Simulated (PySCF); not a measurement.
The group X on SiH2Cl-X is varied. Isolated molecules, 0 K electronic values unless said otherwise. One relaxed conformer stands for each flexible species; it need not be the lowest. Strings in code marks are SMILES.

The numbers are results of PBE-D3(BJ)/def2-TZVP // PBE0-D4/def2-TZVP (PySCF), not measurements. All candidates: neutral, multiplicity 1. Delta-SCF ions had no search for a lower state. Excitations are Tamm–Dancoff values on a coarser integration grid. The basis has no diffuse functions, so Rydberg states are missing or too high.

- HOMO–LUMO gap = 7.04 eV
- vertical ionisation energy (Delta-SCF) = 11.28 eV
- S1 excitation (TDA) = 7.14 eV

Name which member has these values.
A. `F[SiH2]Cl`
B. `CS[SiH2]Cl` (C–S–Si–Cl torsion 64°)
C. `CC(=O)[SiH2]Cl` (O–C–Si–Cl torsion 180°)
D. `CC(C)[SiH2]Cl` (C–C–Si–Cl torsion 177°)

A, `F[SiH2]Cl`. The others give `CS[SiH2]Cl` (C–S–Si–Cl torsion 64°): 5.11 eV, 9.27 eV, 5.29 eV; `CC(=O)[SiH2]Cl` (O–C–Si–Cl torsion 180°): 3.15 eV, 9.00 eV, 3.46 eV; `CC(C)[SiH2]Cl` (C–C–Si–Cl torsion 177°): 6.42 eV, 9.68 eV, 6.54 eV
